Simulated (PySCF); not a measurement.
Several species in one continuum solvent.

All values: CAM-B3LYP/def2-SVPD (PySCF, non-relativistic), each on one gas-phase PBE0-D3(BJ)/def2-SVP geometry that isn't relaxed in the solvent. The solvent is an IEF-PCM continuum (van der Waals radii × 1.2). Only the electrostatic response of the medium enters.

Problem. Order them by E(solvent) − E(gas) in chloroform (ε = 4.711), most negative first (kJ/mol).
A. `[CH3:1][CH2:2][CH2:3][N:4]([SiH3:5])[SiH3:6]` with C1–C2–C3–N4 180°, C2–C3–N4–Si5 86°
B. `[CH3:1][S:2](=[O:3])(=[O:4])[c:5]1[cH:6][n:7][cH:8][n:9][cH:10]1` with C1–S2–C5–C6 91°
C. `[CH3:1][C:2](=[O:3])[O:4][CH2:5][c:6]1[n:7][cH:8][s:9][n:10]1` with C1–C2–O4–C5 175°, C2–O4–C5–C6 -69°, O4–C5–C6–N7 -16°
D. `c1pc(C#N)cpc1Cl`

Solution. B (-39.3), C (-27.6), D (-19.7), A (-2.9).

```tsv
SMILES	charge	ΔE (kJ/mol)	polarisation term (kJ/mol)	HOMO shift (eV)	dipole gas (D)	dipole solvent (D)	atoms	lowest singlet, gas (eV)	lowest singlet, solvent (eV)
CS(=O)(=O)c1cncnc1	0	-39.3	-44.1	+0.08	3.94	4.82	16	4.51	4.63
CC(=O)OCc1ncsn1	0	-27.6	-30.9	+0.02	2.26	2.81	16	5.32	5.44
N#Cc1cpc(Cl)cp1	0	-19.7	-22.9	+0.26	3.18	3.91	11	4.00	3.96
CCCN([SiH3])[SiH3]	0	-2.9	-3.1	+0.10	0.93	1.12	19	6.11	6.11
```

The polarisation term is half the interaction of the solute with the induced surface charges. Singlets are vertical TDDFT energies (frozen core, non-equilibrium response), the lowest in each medium.

Time and hardware: 8 timed runs behind this (TDDFT CAM-B3LYP/def2-SVPD; inputs of 11 to 19 atoms) took 24 s to 2.2 min of wall time each (median 98 s), on one thread of AMD EPYC 9R14 or Arm Neoverse V1 (where recorded). Some hosts were shared with other jobs, which can slow a run.
